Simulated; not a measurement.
Two structures of CH2BrF2 (charge -1), singlet, reached by relaxing down either side of one saddle point (PBE0-D4/def2-TZVPD). Energies are electronic, without zero-point energy. Program: an electronic-structure code. Basis: def2-TZVPPD and def2-QZVPPD. Cores are frozen in the correlated methods. Filled d shells of the heavier atoms are correlated. The def2 sets are not built for correlating such inner shells, so the correlated values are less sure here. Extrapolation: Hartree–Fock as exp(−7.88 √X), correlation as X^−2.97. First:

```xyz
6
angstrom
F 0.0385 -1.6245 0.5749
C -0.1239 -0.4762 -0.1484
F -0.6806 -0.8390 -1.3428
Br 0.7155 2.7491 0.8571
H 0.8452 -0.0095 -0.3207
H -0.7947 0.2000 0.3801
```

Second:

F1  (-0.624, -1.846, 1.190)
C2  (0.149, 0.179, -0.276)
F3  (-0.575, 0.307, -1.435)
Br4  (0.110, 1.938, 0.650)
H5  (1.199, 0.075, -0.556)
H6  (-0.260, -0.654, 0.426)
(Å)

Which bonds change from the first to the second?

[CH₂F₂ ([F][CH2][F]) + Br]⁻ → [CH₂BrF ([F][CH2][Br]) + F]⁻; bonds formed: C2–Br4; bonds broken: F1–C2.

Give the saddle point's structure and its height above each. (Judge from chemistry; the value comes from the calculation.)

By the calculation: 42.42 kcal/mol above the first and 5.16 kcal/mol above the second (CCSD(T) at an estimated basis limit (MP2 extrapolated from triple and quadruple zeta, plus CCSD(T) − MP2 in triple zeta)).
```tsv
atom	x (Å)	y (Å)	z (Å)
F1	-0.1037	-2.0619	0.3710
C2	-0.0080	0.1296	-0.0573
F3	-0.5419	0.0334	-1.2702
Br4	0.3641	2.2315	0.1862
H5	0.9864	-0.2732	0.0232
H6	-0.6969	-0.0594	0.7473
```

No T1 diagnostic of these runs exceeds 0.015.

Labels in which every atom is bracketed show which atoms are joined, not bond orders.

For scale, one of the runs: CCSD(T)/def2-TZVPPD, 208 basis functions, launched by `dft run in.yaml --threads 4 --pin off --events-out ev --progress --plain --max-ram 9574MiB`. Time: 88 s of wall clock on 4 CPU threads of a Oxide Virtual Turin-like; the host was shared. Peak host memory: 3.1 GiB.
